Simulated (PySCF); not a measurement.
Computed properties of B(H)(F)2(HOMe) (CH₅BF₂O), SMILES CO.FBF (of its parts, which are bonded in the computed structure), neutral, multiplicity 1

B(H)(F)2(HOMe) (CH₅BF₂O), SMILES CO.FBF (of its parts, which are bonded in the computed structure), neutral, multiplicity 1. Coordinates come from a PBE0-D3(BJ)/def2-SVP optimisation. The structure was generated by enumeration; whether it is a known compound was not checked. Other conformers were not sampled. All values are computed for the isolated molecule unless a solvent is named; none is compared with measurement here.

**Structure.** All 24 harmonic modes at PBE0-D3(BJ)/def2-SVP (PySCF) are real, so it is a minimum.

**Vibrations.** The strongest infrared lines (harmonic, unscaled, degenerate partners summed) lie at 1320 cm⁻¹ (259 km/mol, B 46 %, H 35 %, F 10 %), 2575 cm⁻¹ (256 km/mol, H 91 %, B 9 %), 1007 cm⁻¹ (233 km/mol, H 39 %, C 32 %, O 21 %). The softest mode is at 70 cm⁻¹ and the zero-point energy is 46.3 kcal/mol.

**Electronic structure.** HF/def2-TZVP (PySCF) places the frontier levels at -13.02 and 2.98 eV, a gap of 16.00 eV, and gives a dipole moment of 4.94 D and a mean polarisability of 31.2 bohr³. PBE/def2-TZVP (PySCF) at the same geometry gives -7.31 and -0.75 eV, so its gap is 9.44 eV narrower. An orbital gap is neither the optical nor the fundamental gap.

**Excitations.** TDA-ωB97X/def2-SVPD (PySCF) has S1 at 8.68 eV (143 nm, f = 0.036, weak); the most intense of the 10 singlets computed lies at 11.21 eV (f = 0.15). T1 (TDA) is at 8.38 eV, 0.30 eV under S1. TDA-PBE/def2-SVPD (PySCF) puts S1 at 6.49 eV. No vertical singlet excitation falls in the visible range (under 3.1 eV).

**NMR.** GIAO shifts at HF/pcSseg-1 (PySCF) (non-relativistic, atoms alike by connectivity averaged): ¹³C at 48.5 ppm against TMS; ¹H from 2.5 to 4.1 ppm against TMS; ¹⁹F at -124.3 ppm against CFCl3; ¹¹B at -7.3 ppm against BF3.
